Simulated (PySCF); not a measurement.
## Computed properties of Al2(mu-OMe)2(OH)4 (C2H10Al2O6), SMILES C[O][Al]([OH])[OH].C[O][Al]([OH])[OH] (of the two monomers; the molecule is their bridged dimer), neutral, multiplicity 1

Al2(mu-OMe)2(OH)4 (C2H10Al2O6), SMILES C[O][Al]([OH])[OH].C[O][Al]([OH])[OH] (of the two monomers; the molecule is their bridged dimer), neutral, multiplicity 1. Geometry: B3LYP-D3(BJ)/def2-SVP. The isomer is the one that the SMILES or the coordinates give; other isomers of the formula were not compared. The values are those of a single conformer. All values are computed for the isolated molecule unless a solvent is named; none is compared with measurement here.

**Structure.** The optimised structure has Ci symmetry. All 54 harmonic modes at B3LYP-D3(BJ)/def2-SVP (PySCF) are real, so it is a minimum.

**Vibrations.** The strongest infrared lines (harmonic, unscaled, degenerate partners summed) lie at 1103 cm⁻¹ (581 km/mol, O 52 %, C 44 %), 807 cm⁻¹ (364 km/mol, O 48 %, Al 40 %, H 12 %), 276 cm⁻¹ (342 km/mol, H 85 %, O 14 %). The softest mode is at 52 cm⁻¹ and the zero-point energy is 89.1 kcal/mol.

**Electronic structure.** r2SCAN/def2-SVP (PySCF) places the frontier levels at -6.76 and 0.04 eV, a gap of 6.80 eV, and gives a dipole moment of 0.00 D and a mean polarisability of 73.0 bohr³. PBE/def2-SVP (PySCF) at the same geometry gives -6.32 and -0.48 eV, so its gap is 0.96 eV narrower. An orbital gap is neither the optical nor the fundamental gap.

**Excitations.** TDDFT-B3LYP/def2-SVP (PySCF) has S1 at 6.89 eV (180 nm, f = 0.000, dark); the most intense of the 10 singlets computed lies at 7.59 eV (f = 0.19). T1 (TDA) is at 6.63 eV. TDDFT-PBE/def2-SVP (PySCF) puts S1 at 5.89 eV. No vertical singlet excitation falls in the visible range (under 3.1 eV).

**NMR.** GIAO shifts at B3LYP/pcSseg-1 (PySCF) (non-relativistic, atoms alike by connectivity averaged): ¹³C at 56.2 ppm against TMS; ¹H from 0.9 to 4.0 ppm against TMS.
